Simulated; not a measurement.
The numbers below are computed, except where a source is named.
Species: Zr2+. Configuration: [Ar] 3d10 4s2 4p5 4d2 5s1 (not the ground configuration). Code: a radial shooting solver on a logarithmic mesh with Libxc functionals. Model: Dirac Kohn-Sham, LDA (Slater exchange, Perdew-Wang correlation), spin-unpolarised, spherical densities, point nucleus; open shells fill j = l - 1/2 first.

Unscreened Slater integrals over Kohn-Sham orbitals (eV). Large and small components are both included. Empty in this configuration: 4d5/2.

| integral | value |
|---|---|
| F0(5s1/2,5s1/2) | 8.0882 |
| F0(5s1/2,4d3/2) | 9.4719 |
| G2(5s1/2,4d3/2) | 2.1687 |
| F0(5s1/2,4p3/2) | 10.009 |
| G1(5s1/2,4p3/2) | 0.84390 |
| F0(5s1/2,4p1/2) | 10.038 |
| G1(5s1/2,4p1/2) | 0.81122 |
| F0(5s1/2,4d5/2) | 9.4575 |
| G2(5s1/2,4d5/2) | 2.2015 |
| F0(4d3/2,4d3/2) | 13.237 |
| F2(4d3/2,4d3/2) | 6.6543 |
| F0(4d3/2,4p3/2) | 15.142 |
| F2(4d3/2,4p3/2) | 7.3163 |
| G1(4d3/2,4p3/2) | 9.0244 |
| G3(4d3/2,4p3/2) | 5.4895 |
| F0(4d3/2,4p1/2) | 15.248 |
| G1(4d3/2,4p1/2) | 8.9150 |
| F0(4d3/2,4d5/2) | 13.190 |
| F2(4d3/2,4d5/2) | 6.6309 |
| G2(4d3/2,4d5/2) | 6.6293 |
| G4(4d3/2,4d5/2) | 4.3259 |
| F0(4p3/2,4p3/2) | 18.218 |
| F2(4p3/2,4p3/2) | 9.5784 |
| F0(4p3/2,4p1/2) | 18.414 |
| G2(4p3/2,4p1/2) | 9.6660 |
| F0(4p3/2,4d5/2) | 15.069 |
| F2(4p3/2,4d5/2) | 7.2587 |
| G1(4p3/2,4d5/2) | 8.9280 |
| G3(4p3/2,4d5/2) | 5.4303 |
| F0(4p1/2,4p1/2) | 18.618 |
| F0(4p1/2,4d5/2) | 15.174 |
| G3(4p1/2,4d5/2) | 5.3573 |
| F0(4d5/2,4d5/2) | 13.143 |
| F2(4d5/2,4d5/2) | 6.6083 |
| F4(4d5/2,4d5/2) | 4.3121 |

Run time: the calculation behind this took 0.11 s (wall time) on one thread of Arm Neoverse V2. The host was shared with other jobs.
